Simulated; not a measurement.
Reactions of `FC(F)OC(F)F`.

Isolated molecules relaxed with PBE0-D4/def2-TZVP; ΔE leaves out vibrations. CCSD(T)/CBS adds triple-zeta CCSD(T) − MP2 to the extrapolated MP2 energy (def2 sets, frozen cores). This one scheme is used for every species, atoms too. DFT in def2-TZVPP. No spin–orbit coupling; open shells (•) take unrestricted orbitals. Spin–orbit coupling would lower the free atoms: a little for C, F, O. One conformer a species, not always the lowest. Close contacts that the SMILES don't draw, and that count in the energies: Al···F 1.99 Å in `F[CH](F)[AlH][SiH3]`.

```csv
reaction,CCSD(T)/CBS(def2) (kJ/mol)
`FC(F)OC(F)F` + `F[C](F)F`• → `F[C](F)OC(F)F`• + `FC(F)F`,-6
`FC(F)OC(F)F` + `[AlH2][SiH3]` → `F[CH](F)[AlH][SiH3]` + `OC(F)F`,-23
`FC(F)OC(F)F` → `F[C]F` + `OC(F)F`,220
`FC(F)OC(F)F` + `FCCF` → `FC[C@@H](F)[C@@H](F)OC(F)F` + H–F,?
`FC(F)OC(F)F` + `CCO` → `CCOC(F)F` + `OC(F)F`,-42
`FC(F)OC(F)F` → 2 C• + 4 F• + 2 H• + O•,?
`FC(F)OC(F)F` + H₂ → `FCOC(F)F` + H–F,-69
`FC(F)OC(F)F` + `[OH]`• → `F[C](F)OC(F)F`• + H₂O,?
`FC(F)OC(F)F` + `[SiH3]`• → `F[C](F)OC(F)F`• + SiH₄,66
`FC(F)OC(F)F` + H₂ → `FCF` + `OC(F)F`,-71
```

(1) Fill in the missing values. (An estimate is asked.)

Largest T1 diagnostic: 0.017, for `F[C]F`.

Answers

(1) The calculation gave: `FC(F)OC(F)F` + `FCCF` → `FC[C@@H](F)[C@@H](F)OC(F)F` + H–F: -29.8 kJ/mol; `FC(F)OC(F)F` → 2 C• + 4 F• + 2 H• + O•: +3610.8 kJ/mol; `FC(F)OC(F)F` + `[OH]`• → `F[C](F)OC(F)F`• + H₂O: -56.4 kJ/mol.

Wall times of runs on species here (2 to 15 atoms): PBE0-D4/def2-TZVPP single point (20 runs), 0.05 to 9 s each on 2 to 4 threads, plus one NVIDIA H100 GPU for one of the runs; PBE0-D4/def2-TZVP vibrational analysis (18 runs), 0.15 s to 3.2 min each on 2 to 4 threads, plus one NVIDIA H100 GPU for one of the runs. They ran on various AMD EPYC and Arm Neoverse processors (where recorded). Some hosts and some GPUs were shared, and the program was a development build.
